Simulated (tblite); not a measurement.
Oxepane, C6H12O.
Numbering: `[CH2:1]1[CH2:2][CH2:3][CH2:4][O:5][CH2:6][CH2:7]1` (hydrogens: H8, H9 on C1; H10, H11 on C2; H12, H13 on C3; H14, H15 on C4; H16, H17 on C6; H18, H19 on C7)

Computed with GFN2-xTB (tblite), gas phase: Langevin dynamics at 300 K from the optimised GFN2-xTB geometry, time step 0.5 fs, friction 0.01 fs⁻¹, 2000 steps. The instantaneous temperature is 2·E(kin)/(3Nk) with all 3N coordinates.

```csv
t (fs),T (K),E(pot) above start (eV),C1–C2 (Å),C2–C3 (Å),C3–C4 (Å),C4–O5 (Å),O5–C6 (Å),C1–H8 (Å)
0,244,0.000,1.529,1.527,1.532,1.412,1.407,1.091
25,205,0.360,1.545,1.565,1.522,1.447,1.443,1.101
50,250,0.376,1.554,1.518,1.514,1.426,1.405,1.093
75,197,0.530,1.520,1.533,1.548,1.398,1.377,1.101
100,300,0.372,1.523,1.536,1.544,1.417,1.375,1.060
125,365,0.484,1.548,1.531,1.531,1.447,1.426,1.107
150,232,0.710,1.555,1.542,1.558,1.431,1.419,1.159
175,241,0.628,1.527,1.524,1.494,1.437,1.412,1.103
200,284,0.702,1.510,1.530,1.491,1.420,1.426,1.054
225,239,0.765,1.512,1.524,1.542,1.390,1.399,1.113
250,320,0.611,1.549,1.533,1.542,1.416,1.396,1.126
275,316,0.740,1.582,1.546,1.513,1.444,1.409,1.074
300,257,0.956,1.579,1.537,1.557,1.434,1.398,1.054
325,219,0.937,1.525,1.596,1.564,1.447,1.403,1.138
350,280,0.726,1.521,1.573,1.548,1.390,1.425,1.133
375,335,0.675,1.533,1.521,1.537,1.366,1.450,1.106
400,282,0.789,1.507,1.544,1.516,1.450,1.445,1.025
425,332,0.708,1.597,1.510,1.504,1.400,1.414,1.064
450,346,0.791,1.571,1.510,1.543,1.383,1.394,1.155
475,275,0.848,1.529,1.451,1.600,1.460,1.446,1.134
500,330,0.711,1.589,1.480,1.571,1.431,1.418,1.071
525,296,0.719,1.573,1.504,1.521,1.390,1.418,1.069
550,313,0.548,1.505,1.502,1.510,1.453,1.451,1.118
575,247,0.742,1.593,1.526,1.542,1.400,1.401,1.129
600,229,0.843,1.599,1.526,1.576,1.429,1.408,1.102
625,284,0.727,1.512,1.511,1.524,1.421,1.415,1.077
650,433,0.590,1.583,1.571,1.508,1.395,1.398,1.078
675,297,0.751,1.572,1.519,1.515,1.427,1.462,1.091
700,271,0.609,1.552,1.508,1.522,1.402,1.453,1.106
725,269,0.567,1.573,1.506,1.526,1.437,1.399,1.089
750,214,0.765,1.557,1.494,1.528,1.446,1.368,1.105
775,207,0.647,1.565,1.481,1.559,1.403,1.451,1.091
800,264,0.668,1.596,1.494,1.549,1.399,1.424,1.082
825,217,0.602,1.567,1.513,1.513,1.415,1.426,1.073
850,228,0.641,1.544,1.514,1.519,1.403,1.366,1.099
875,271,0.642,1.528,1.536,1.538,1.411,1.369,1.123
900,320,0.510,1.570,1.526,1.525,1.426,1.413,1.074
925,272,0.658,1.557,1.502,1.506,1.372,1.434,1.080
950,206,0.879,1.566,1.549,1.521,1.412,1.451,1.122
975,303,0.585,1.510,1.501,1.583,1.439,1.424,1.119
1000,193,0.907,1.593,1.514,1.558,1.394,1.398,1.088
```

Problem. From 500 fs on, how do temperature and potential energy compare with equipartition?

Solution. The mean temperature of these 21 frames is 270 K against the target 300 K, and the mean potential energy 0.68 eV against 51 × kT/2 = 0.66 eV for 51 classical harmonic modes. For 19 atoms in a canonical ensemble the temperature itself scatters by T·√(2/(3N)) = 56 K; here its standard deviation is 54 K. The whole run lasts only 10 friction times of 100 fs, so these averages carry a wide statistical error.

Problem. What are the kinetic and total energies of the listed frame with the highest potential energy?

Solution. The one at 300 fs, 0.956 eV above the start. Its kinetic energy is 3NkT/2 = 0.631 eV at 257 K, so the sum is 1.59 eV; over the listed frames the sum runs from 0.60 to 1.65 eV, since the thermostat adds and removes energy.

Problem. How much do the listed bonds fluctuate from 500 fs on?

Solution. 
```csv
bond,at the start (Å),mean (Å),standard deviation (Å)
C1–C2,1.529,1.562,0.028
C2–C3,1.527,1.513,0.021
C3–C4,1.532,1.534,0.023
C4–O5,1.412,1.414,0.020
O5–C6,1.407,1.417,0.028
C1–H8,1.091,1.095,0.019
```

The motion is classical and holds no zero-point motion.

The cost below is that of the whole dynamics run. Cost: about 30 s of CPU time on one thread; the machine was shared, so the figure is rough.
